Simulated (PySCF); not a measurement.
## Substituent effects on chemical shifts

Parent skeleton `[CH3:1][SiH2:2][N:3]=[C:4]([CH3:5])[C:6]#[N:7]`; one hydrogen on atom 1 is replaced by X. Hydrogens on one atom are averaged.

[PySCF 2.14: σ from GIAO-PBE0/pcSseg-1; GFN2-xTB structure; non-relativistic Hamiltonian; one computed conformer; gas phase; rapidly exchanging positions averaged]

δ = σ(ref) − σ, references computed at the same level: 13C (σref 186.93), 29Si (σref 349.16), 1H (σref 31.72) against TMS; 15N (σref 267.73) against NH3.

Parent (X = H): C1 -3.6, Si2 -37.6, N3 430.0, C4 156.3, C5 35.5, C6 115.3, N7 309.5, H(C1) 0.38, H(Si2) 5.23 ppm. Effects are Δδ = δ(X) − δ(H), positive for deshielding.

(1) Give Δδ (ppm) for X = NHCHO, CH2CN, CH2OCH3, COOH, propynyl.

(2) Which position responds most, and to which substituents?

Results:

(1) 
| X | SMILES | C1 | Si2 | N3 | C4 | C5 | C6 | N7 | H(C1) | H(Si2) |
| --- | --- | --- | --- | --- | --- | --- | --- | --- | --- | --- |
| NHCHO | C/C(C#N)=N/[SiH2]CNC=O | +30.0 | -27.7 | +26.6 | -7.1 | -0.2 | -0.6 | -4.4 | +2.20 | +0.51 |
| CH2CN | C/C(C#N)=N/[SiH2]CCC#N | +15.4 | -3.0 | -16.1 | +8.5 | -1.0 | +1.3 | +0.0 | +0.69 | +0.14 |
| CH2OCH3 | COCC[SiH2]/N=C(\C)C#N | +20.8 | -13.0 | +0.5 | +3.8 | -4.3 | +5.3 | -13.8 | +0.82 | -0.14 |
| COOH | C/C(C#N)=N/[SiH2]CC(=O)O | +28.7 | +6.1 | -8.1 | +2.1 | +0.0 | +0.6 | +2.1 | +2.05 | +0.15 |
| propynyl | CC#CC[SiH2]/N=C(\C)C#N | +8.8 | -10.0 | -8.1 | +1.1 | -3.8 | +4.3 | -6.6 | +1.71 | -0.05 |

(2) N3: from -16.1 ppm with CH2CN to +26.6 ppm with NHCHO.

Experimental scales use liquid or dissolved standards, which lie at an offset from isolated NH3 (liquid NH3: subtract about 20 ppm). Unscaled 15N shifts of sp2 nitrogen come out 20 to 40 ppm too high even then.

Run times: 6 timed runs behind this (PBE0/pcSseg-1 NMR shielding; inputs of 15 to 22 atoms) took 20 to 54 s of wall time each (median 43 s), on one thread of Arm Neoverse V1 or Intel Xeon 6975P-C. The hosts were shared with other jobs.
